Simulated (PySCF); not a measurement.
## How the method moves the HOMO and LUMO of `C=C[SiH](O)O`

Compound: C2H6O2Si.
Atom-mapped SMILES: `[CH2:1]=[CH:2][SiH:3]([OH:4])[OH:5]` (hydrogens: H6, H7 on C1; H8 on C2; H9 on Si3; H10 on O4; H11 on O5)

Structure used (PBE0-D3(BJ)/def2-SVP), in Å, numbered top down from 1:
```xyz
11
C2H6O2Si angstrom
C      1.5939    0.9354   -0.1519
C      1.0703   -0.2943   -0.0885
Si    -0.7562   -0.5496    0.1051
O     -1.5469    0.9159    0.1892
O     -1.2860   -1.3542   -1.2416
H      0.9545    1.8241   -0.0999
H      2.6695    1.1120   -0.2654
H      1.7438   -1.1591   -0.1478
H     -1.0671   -1.3289    1.3468
H     -1.6643    1.2902    1.0664
H     -2.2305   -1.5293   -1.2875
```

Basis pcSseg-2 throughout (PySCF), one geometry. The structure is a single PBE0-D3(BJ)/def2-SVP conformer in the gas phase; no vibrational or solvent corrections.

How do the orbital energies, the gap and the dipole change with the method?

```tsv
method	kind	HOMO (eV)	LUMO (eV)	gap (eV)	μ (D)	SCF cycles
BLYP	GGA	-6.74	-1.49	5.25	1.68	16
OPBE	GGA	-6.83	-1.50	5.32	1.62	16
B97-D	GGA	-6.83	-1.49	5.34	1.67	16
PBE	GGA	-6.88	-1.63	5.25	1.66	15
KT3	GGA	-6.91	-1.58	5.33	1.62	16
KT2	GGA	-6.91	-1.62	5.29	1.63	16
BP86	GGA	-6.98	-1.69	5.29	1.67	16
LDA	LDA	-7.01	-1.85	5.16	1.75	15
B97-2	global hybrid	-7.79	-0.66	7.13	1.75	14
B3LYP	global hybrid	-7.82	-0.86	6.96	1.77	14
PBE0	global hybrid	-8.06	-0.64	7.43	1.77	14
mPW1PW91	global hybrid	-8.07	-0.64	7.44	1.77	14
BHandHLYP	global hybrid	-9.00	0.37	9.37	1.88	12
CAM-B3LYP	range-separated hybrid	-9.40	0.44	9.84	1.84	13
wB97X-D	range-separated hybrid	-9.92	1.18	11.10	1.80	13
HF	Hartree–Fock	-10.41	2.50	12.91	1.96	11
LC-wPBE	range-separated hybrid	-10.83	1.62	12.44	1.86	13
```

The HOMO spans 4.09 eV, from BLYP down to LC-wPBE, and the gap runs from 5.16 eV (LDA) to 12.91 eV (HF). Over the methods BLYP (0 %), OPBE (0 %), B97-D (0 %), PBE (0 %), KT3 (0 %), KT2 (0 %), BP86 (0 %), LDA (0 %), B97-2 (21 %), B3LYP (20 %), PBE0 (25 %), mPW1PW91 (25 %), BHandHLYP (50 %), HF (100 %), a straight line through the gap against the share of exact exchange rises by 0.78 eV for each 10 % (correlation coefficient 0.999). The dipole ranges from 1.62 D (OPBE) to 1.96 D (HF). This basis has no diffuse functions.

The vertical ΔSCF ionisation energy at B3LYP/def2-SVPD is 10.16 eV; −ε(HOMO) comes closest to it with wB97X-D (9.92 eV) and HF (10.41 eV).

Timing: 18 timed runs behind this (inputs of 11 atoms) needed 13 to 80 s of wall time each (median 29 s), on one thread of AMD EPYC 9R45 or Arm Neoverse V1 (where recorded). Of these: BHandHLYP/pcSseg-2 NMR shielding, 13 s; mPW1PW91/pcSseg-2 NMR shielding, 14 s; LC-wPBE/pcSseg-2 NMR shielding, 26 s; PBE/pcSseg-2 NMR shielding, 38 s; BLYP/pcSseg-2 NMR shielding, 40 s; TDDFT B3LYP/def2-SVPD, 80 s. Each time covers all that its run computed. Some hosts were shared, so the times are rough.
